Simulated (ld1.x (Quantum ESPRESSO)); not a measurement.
**Cutoff test, Be, TM**

```
Element                 : Be
Generator               : ld1.x (Quantum ESPRESSO) 7.5
Type                    : norm-conserving Troullier–Martins (Kleinman–Bylander form)
Functional              : PBEsol
Relativity              : non-relativistic
Frozen core             : none
Valence charge          : 4
Reference configuration : 1s2 2s2 2p0
Partial waves           : 2p (bound, empty): rc 2.60 bohr; 3d channel at -0.1 Ry: rc 2.25 bohr; 1s (bound): rc 0.45 bohr
Local potential         : the s channel
Core correction         : none
```

Occupied shells without a wave of their own: 2s. They enter only through the test configuration that unscreens the potential.

The pseudo-atom Hamiltonian at the reference potential is diagonalised in spherical Bessel functions j_l(qr) that vanish at 20 bohr, with q² up to the cutoff. All-electron valence levels (Ry): 2p -0.1447, 1s -7.7495, 2s -0.4074.

How do the lowest levels (Ry) of each channel move with the cutoff, and are there ghosts?

| cutoff (Ry) | p #1 | d #1 | d #2 | s #1 | s #2 | s #3 | f #1 | Σ f·Δε (mRy) |
| --- | --- | --- | --- | --- | --- | --- | --- | --- |
| 8 | -0.1366 | 0.0660 | 0.1571 | -2.7180 | -0.1469 | 0.0325 | 0.1139 | 10581.5 |
| 15 | -0.1446 | 0.0660 | 0.1571 | -3.6020 | -0.2029 | 0.0247 | 0.1139 | 8701.4 |
| 25 | -0.1447 | 0.0660 | 0.1571 | -4.4947 | -0.2532 | 0.0190 | 0.1139 | 6815.2 |
| 35 | -0.1447 | 0.0660 | 0.1571 | -5.1372 | -0.2869 | 0.0157 | 0.1139 | 5462.8 |
| 50 | -0.1447 | 0.0660 | 0.1571 | -5.8422 | -0.3224 | 0.0124 | 0.1139 | 3982.0 |
| 70 | -0.1447 | 0.0660 | 0.1571 | -6.4034 | -0.3492 | 0.0100 | 0.1139 | 2805.9 |
| 100 | -0.1447 | 0.0660 | 0.1571 | -6.9349 | -0.3727 | 0.0080 | 0.1139 | 1695.9 |
| 140 | -0.1447 | 0.0660 | 0.1571 | -7.3562 | -0.3901 | 0.0066 | 0.1139 | 818.5 |
| 180 | -0.1447 | 0.0660 | 0.1571 | -7.5614 | -0.3985 | 0.0059 | 0.1139 | 391.4 |
| 260 | -0.1447 | 0.0660 | 0.1571 | -7.7141 | -0.4046 | 0.0054 | 0.1139 | 73.9 |
| 400 | -0.1447 | 0.0660 | 0.1571 | -7.7495 | -0.4060 | 0.0053 | 0.1139 | 0.0 |

Result: no extra level below or beside the all-electron valence levels (p, d, s, f tested); 10 mRy is reached at over 300 Ry and 1 mRy at over 300 Ry.

The calculation behind this took 0.6 s of wall time on one thread (processor not recorded).
